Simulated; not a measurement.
Lv13+, 103 electrons, occupied as [Rn] 5f13 6d4 (not the ground configuration). Method: scalar-relativistic Kohn-Sham, PBEsol, spin-polarised, spherical densities, finite nucleus; open shells are filled with parallel spins first (spin-orbit coupling, left out, can overturn this in heavy ions); Fermi nuclear charge, rms radius 6.12 fm (estimated from 0.836 A^(1/3) + 0.57 fm); computed with a radial shooting solver on a logarithmic mesh with Libxc functionals.

Normalised radial functions P(r) = r R(r), r in bohr:

| r | 5f down | 6p up | 6d up |
|---|---|---|---|
| 0.001362 | 0.0000 | 0.0132 | 0.0001 |
| 0.001572 | 0.0000 | 0.0163 | 0.0002 |
| 0.001816 | 0.0000 | 0.0201 | 0.0002 |
| 0.002097 | 0.0000 | 0.0248 | 0.0003 |
| 0.002422 | 0.0000 | 0.0305 | 0.0005 |
| 0.002797 | 0.0000 | 0.0375 | 0.0007 |
| 0.00323 | 0.0000 | 0.0459 | 0.0010 |
| 0.003731 | 0.0000 | 0.0561 | 0.0015 |
| 0.004309 | 0.0000 | 0.0681 | 0.0021 |
| 0.004976 | 0.0001 | 0.0824 | 0.0030 |
| 0.005747 | 0.0001 | 0.0992 | 0.0043 |
| 0.006637 | 0.0002 | 0.1184 | 0.0062 |
| 0.007665 | 0.0003 | 0.1402 | 0.0088 |
| 0.008852 | 0.0005 | 0.1643 | 0.0125 |
| 0.01022 | 0.0009 | 0.1901 | 0.0175 |
| 0.01181 | 0.0014 | 0.2165 | 0.0246 |
| 0.01353 | 0.0023 | 0.2404 | 0.0335 |
| 0.01562 | 0.0037 | 0.2625 | 0.0460 |
| 0.01804 | 0.0060 | 0.2780 | 0.0626 |
| 0.02083 | 0.0097 | 0.2828 | 0.0840 |
| 0.02406 | 0.0155 | 0.2724 | 0.1109 |
| 0.02779 | 0.0244 | 0.2419 | 0.1435 |
| 0.03209 | 0.0380 | 0.1876 | 0.1816 |
| 0.03706 | 0.0583 | 0.1078 | 0.2234 |
| 0.0428 | 0.0878 | 0.0048 | 0.2656 |
| 0.04943 | 0.1295 | -0.1134 | 0.3027 |
| 0.05709 | 0.1867 | -0.2317 | 0.3268 |
| 0.06593 | 0.2621 | -0.3282 | 0.3282 |
| 0.07614 | 0.3568 | -0.3772 | 0.2965 |
| 0.08794 | 0.4686 | -0.3542 | 0.2235 |
| 0.1016 | 0.5906 | -0.2459 | 0.1072 |
| 0.1173 | 0.7089 | -0.0591 | -0.0444 |
| 0.1344 | 0.7983 | 0.1585 | -0.2007 |
| 0.1552 | 0.8436 | 0.3748 | -0.3474 |
| 0.1792 | 0.8096 | 0.5038 | -0.4336 |
| 0.207 | 0.6719 | 0.4815 | -0.4210 |
| 0.239 | 0.4202 | 0.2846 | -0.2900 |
| 0.2761 | 0.0660 | -0.0475 | -0.0543 |
| 0.3188 | -0.3530 | -0.4120 | 0.2338 |
| 0.3682 | -0.7764 | -0.6719 | 0.4915 |
| 0.4252 | -1.1339 | -0.7085 | 0.6293 |
| 0.4911 | -1.3639 | -0.4760 | 0.5832 |
| 0.5672 | -1.4336 | -0.0280 | 0.3428 |
| 0.655 | -1.3477 | 0.5015 | -0.0415 |
| 0.7564 | -1.1444 | 0.9544 | -0.4746 |
| 0.8736 | -0.8799 | 1.2112 | -0.8490 |
| 1.009 | -0.6107 | 1.2300 | -1.0782 |
| 1.165 | -0.3798 | 1.0500 | -1.1213 |
| 1.335 | -0.2170 | 0.7803 | -1.0036 |
| 1.542 | -0.1052 | 0.4864 | -0.7698 |
| 1.78 | -0.0437 | 0.2549 | -0.5057 |
| 2.056 | -0.0152 | 0.1108 | -0.2822 |
| 2.375 | -0.0043 | 0.0390 | -0.1314 |
| 2.743 | -0.0010 | 0.0108 | -0.0497 |
| 3.167 | -0.0002 | 0.0023 | -0.0149 |
| 3.658 | 0.0000 | 0.0004 | -0.0034 |

5f down: eigenvalue -338.94 eV, 1 radial node at r = 0.283 bohr, <r> = 0.624 bohr, 90 % of the charge inside 0.924 bohr. 6p up: eigenvalue -296.51 eV, 4 radial nodes at r = 0.0431, 0.122, 0.271, 0.572 bohr, <r> = 0.991 bohr, 90 % of the charge inside 1.38 bohr. 6d up: eigenvalue -216.59 eV, 3 radial nodes at r = 0.113, 0.284, 0.646 bohr, <r> = 1.18 bohr, 90 % of the charge inside 1.65 bohr.

Run time: the calculation behind this took 0.37 s of wall time on one thread (processor not recorded).
